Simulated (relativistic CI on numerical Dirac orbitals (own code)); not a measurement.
Method of calculation: Dirac-Coulomb-Breit CI, separate exchange-only KLI orbitals for each configuration, model QED (radiative potential, 1s self-energy scaled to tabulated hydrogen-like ionisation energies up to Z = 110 and extrapolated), unscaled Slater integrals (own radial code, finite nucleus).

Configurations in the expansion (outside the closed core [Ar] 3d10 4s2): 4p⁶4d¹⁰4f¹⁴, 4p⁶4d¹⁰4f¹³5s, 4p⁶4d¹⁰4f¹²5s², 4p⁶4d¹⁰4f¹³5p, 4p⁶4d¹⁰4f¹²5s5p, 4p⁶4d⁹4f¹⁴5s, 4p⁶4d⁹4f¹³5s², 4p⁶4d¹⁰4f¹³5d, 4p⁶4d¹⁰4f¹²5s5d, 4p⁶4d¹⁰4f¹²5p², 4p⁶4d⁹4f¹³5s5p, 4p⁶4d⁹4f¹⁴5p, 4p⁶4d¹⁰4f¹³5f, 4p⁶4d¹⁰4f¹²5p5d, 4p⁶4d⁸4f¹⁴5s², 4p⁶4d¹⁰4f¹³6s, 4p⁶4d¹⁰4f¹³5g, 4p⁶4d⁹4f¹³5s5d, 4p⁶4d⁹4f¹³5p², 4p⁵4d¹⁰4f¹³5s², 4p⁶4d¹⁰4f¹²5d², 4p⁶4d⁹4f¹⁴5d, 4p⁶4d¹⁰4f¹³6p, 4p⁶4d⁸4f¹⁴5s5p, 4p⁵4d¹⁰4f¹⁴5s, 4p⁶4d⁹4f¹³5p5d, 4p⁶4d¹⁰4f¹³6d, 4p⁵4d¹⁰4f¹³5s5p, 4p⁶4d⁹4f¹⁴5f, 4p⁶4d⁸4f¹⁴5s5d, 4p⁶4d¹⁰4f¹³6f, 4p⁶4d⁸4f¹⁴5p², 4p⁵4d⁹4f¹⁴5s², 4p⁶4d⁹4f¹³5d², 4p⁶4d⁹4f¹⁴6s, 4p⁶4d¹⁰4f¹³7s. Levels of other configurations are missing.

At this charge energies of transitions that change n are usually good to better than 1 %, and those within a shell (Δn = 0) to a few per cent.

Outline of the computed level scheme of Lv LVII. Lowest level of each configuration: 4p⁶4d¹⁰4f¹⁴ ¹S0 at 0.00 eV; 4p⁶4d¹⁰4f¹³5s ³F°4 at 440.01 eV; 4p⁶4d¹⁰4f¹³5p ³D3 at 562.95 eV; 4p⁶4d¹⁰4f¹²5s² ³H6 at 893.31 eV; 4p⁶4d¹⁰4f¹²5s5p ⁵G°6 at 1002.40 eV; 4p⁶4d⁹4f¹⁴5s ³D3 at 1006.77 eV.

Some strong electric-dipole decays among the lowest 45 levels: 4p⁶4d⁹4f¹⁴5s ¹D2 → 4p⁶4d¹⁰4f¹³5s ¹F°3 (7.0e+12 s⁻¹); 4p⁶4d⁹4f¹⁴5s ³D3 → 4p⁶4d¹⁰4f¹³5s ³F°4 (6.0e+12 s⁻¹); 4p⁶4d¹⁰4f¹³5p ³G5 → 4p⁶4d¹⁰4f¹³5s ³F°4 (5.9e+12 s⁻¹); 4p⁶4d¹⁰4f¹³5p ³G4 → 4p⁶4d¹⁰4f¹³5s ³F°3 (5.9e+12 s⁻¹); 4p⁶4d¹⁰4f¹³5p ³D1 → 4p⁶4d¹⁰4f¹³5s ³F°2 (5.3e+12 s⁻¹); 4p⁶4d¹⁰4f¹³5p ¹D2 → 4p⁶4d¹⁰4f¹³5s ¹F°3 (4.7e+12 s⁻¹); 4p⁶4d¹⁰4f¹³5p ³F2 → 4p⁶4d¹⁰4f¹³5s ³F°2 (4.5e+12 s⁻¹); 4p⁶4d¹⁰4f¹³5p ¹F3 → 4p⁶4d¹⁰4f¹³5s ¹F°3 (4.3e+12 s⁻¹).

LS names give the leading component of a level, which can be under half, so a name can repeat, a term be missing and a line seem to break the LS rules.

The run behind this took 8.2 s of wall time on one thread (processor not recorded).
